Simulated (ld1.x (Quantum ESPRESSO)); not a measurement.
LDA (PZ) RRKJ dataset for Ge, scalar-relativistic all-electron reference.

| Item | Value |
| --- | --- |
| Element | germanium |
| Generator | ld1.x (Quantum ESPRESSO) 7.5 |
| Type | norm-conserving RRKJ (Kleinman–Bylander form) |
| Functional | LDA (PZ) |
| Relativity | scalar-relativistic |
| Frozen core | [Ne] 3s2 |
| Valence charge | 20 |
| Reference configuration | 3p6 3d10 4s2 4p2 |
| Partial waves | 4s (bound): rc 1.20 bohr; 3p (bound): rc 1.00 bohr; 3d (bound): rc 1.20 bohr |
| Local potential | all-electron potential smoothed inside 0.90 bohr (lloc = -1) |
| Core correction | none |
| rho0 | 0.01 |

Occupied shells without a wave of their own: 4p. They enter only through the test configuration that unscreens the potential.

All-electron outer shells of the reference configuration (LDA (PZ), scalar-relativistic, ld1.x):

```
shell  level (eV)  outermost node (bohr)  outermost maximum (bohr)
   2p    -1198.06                      –                      0.14
   3s     -167.73                   0.26                      0.54
   3p     -115.38                   0.23                      0.54
   3d      -29.55                      –                      0.50
   4s      -11.95                   0.77                      1.73
   4p       -4.05                   0.82                      2.19
```

(1) Is a potential produced?

Answers

(1) No. ld1.x (Quantum ESPRESSO) 7.5 stopped with "compute_chi: n is too large": the Bessel-function wave could not be built (negative determinant in compute_phi), and the routine for χ then failed on it.

Timing: the run behind this lasted 0.08 s of wall time on one thread (processor not recorded).
